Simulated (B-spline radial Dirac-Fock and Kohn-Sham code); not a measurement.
**Form factor and incoherent scattering function of Sg⁸⁹⁺**

System: seaborgium as Sg⁸⁹⁺, configuration [Ne] 3s2 3p5 (predicted ground configuration).

The run's input, task.json:

```json
{"items": [{
  "Z": 106,
  "q": 89,
  "cfg": [[1, 0, 2], [2, 0, 2], [2, 1, 6], [3, 0, 2], [3, 1, 5]],
  "A": 269,
  "rrms": 5.9666,
  "do": ["scatter"],
  "s": [0.0, 0.05, 0.1, 0.15, 0.2, 0.25, 0.3, 0.35, 0.4, 0.45, 0.5, 0.6, 0.7, 0.8, 0.9, 1.0, 1.1, 1.2, 1.4, 1.6, 1.8, 2.0, 2.5, 3.0, 3.5, 4.0, 5.0, 6.0],
  "pz": [0, 0.1, 0.2, 0.3, 0.4, 0.5, 0.6, 0.8, 1.0, 1.2, 1.4, 1.6, 1.8, 2.0, 2.5, 3.0, 4.0, 5.0, 7.0, 10.0, 15.0, 20.0, 30.0, 40.0, 60.0, 100.0],
  "hv_scatter": [2000, 8047.8, 10000, 30000, 50000, 100000, 200000, 1000000]
}]}
```

Command: `python xray_run.py task.json out`

Level of theory: relativistic Hartree-Fock (Dirac-Fock) wave functions, averaged over the configuration; a radial finite-basis atomic code. f₀ is the Fourier transform of the spherical electron density, S the Waller-Hartree incoherent function, and s = sin θ/λ. The electron scattering factor follows from the Mott-Bethe formula f_e = 0.023934 Å⁻¹·(Z − f₀)/s².

```
s (Å⁻¹)      f₀       S  f_e (Å)
      0  17.000   0.000        –
   0.05  16.998   0.003  852.073
    0.1  16.991   0.011  213.035
   0.15  16.979   0.025   94.695
    0.2  16.963   0.044   53.275
   0.25  16.942   0.069   34.104
    0.3  16.917   0.098   23.690
   0.35  16.887   0.134   17.411
    0.4  16.852   0.174   13.335
   0.45  16.813   0.220   10.541
    0.5  16.770   0.270    8.543
    0.6  16.671   0.386    5.939
    0.7  16.554   0.519    4.369
    0.8  16.422   0.671    3.350
    0.9  16.274   0.838    2.651
      1  16.112   1.020    2.151
    1.1  15.935   1.215    1.781
    1.2  15.746   1.422    1.500
    1.4  15.332   1.864    1.107
    1.6  14.878   2.336    0.852
    1.8  14.393   2.825    0.677
      2  13.884   3.322    0.551
    2.5  12.565   4.548    0.358
      3  11.266   5.686    0.252
    3.5  10.073   6.701    0.187
      4   9.035   7.589    0.145
      5   7.462   9.026    0.094
      6   6.429  10.117    0.066
```

f₀ starts at the number of electrons, 17, and has fallen to half at s ≈ 4.34 Å⁻¹. The sum of ⟨r²⟩ over the electrons is 0.1262 bohr². For an ion f_e diverges as s goes to zero, because of the net charge.

Values without a named source are computed, but for edge energies of neutral atoms, which are taken from tables.
